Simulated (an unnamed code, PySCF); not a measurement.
Energy difference 2 R1 → P1 + P2, each structure at its B3LYP-D3(BJ)/def2-TZVP stationary point, reached from a drawn start (curvature not checked).
P1: Br4OW (SMILES [O]=[W]([Br])([Br])([Br])[Br]), charge 0, multiplicity 1.
R1, Br3OW (SMILES [O]=[W]([Br])([Br])[Br]) (charge 0, multiplicity 2):
```xyz
5

W      0.06607     0.19948     0.06456
O      1.10744     1.02555     1.10433
Br     1.39748    -1.38989    -1.20307
Br    -1.35509     1.53745    -1.36840
Br    -1.21590    -1.37260     1.40258
```
P2, Br2OW (SMILES [O]=[W]([Br])[Br]) (charge 0, multiplicity 3):
```xyz
4

W      0.16567    -0.00076    -0.00296
O      1.85176    -0.00784    -0.03311
Br    -0.99959     2.14116     0.01144
Br    -1.01784    -2.13256     0.02462
```

P less R. No zero-point or thermal terms; singlets are restricted closed shells; open shells are unrestricted; no spin–orbit coupling. The spin states of the d-block species are the ones drawn and need not be the lowest.

Frozen-core correlation throughout. In cc and def2 sets filled d and f shells under p-block atoms count as core.

The values were computed with the unnamed code (Gaussian orbitals); PySCF for the D3/D4 terms. Each number belongs to the level named beside it. Elements past Kr take the def2 small-core potentials, without spin–orbit coupling.

| level | reaction energy (kJ/mol) |
|---|---|
| HF/def2-SVP | 123.7 |
| HF/def2-QZVPP | 122.2 |
| SVWN5/def2-TZVPP | 86.9 |
| r2SCAN/def2-TZVPP | 87.2 |
| B97M-V/def2-TZVPP | 97.6 |
| PBE0-D3(BJ)/def2-TZVPP | 96.6 |
| B2PLYP-D3(BJ)/def2-TZVPP | ___ |
| B2PLYP-D4/def2-TZVPP | ___ |
| MP2/def2-QZVPP | ___ |

Problem. What belongs in the gaps?

Solution. 
- B2PLYP-D3(BJ)/def2-TZVPP, reaction energy (kJ/mol): 98.3
- B2PLYP-D4/def2-TZVPP, reaction energy (kJ/mol): 99.5
- MP2/def2-QZVPP, reaction energy (kJ/mol): 86.7

Doubts at one or more of the structures used: a spin-contaminated determinant (HF/def2-SVP).

The unnamed code is a program for electronic structure.
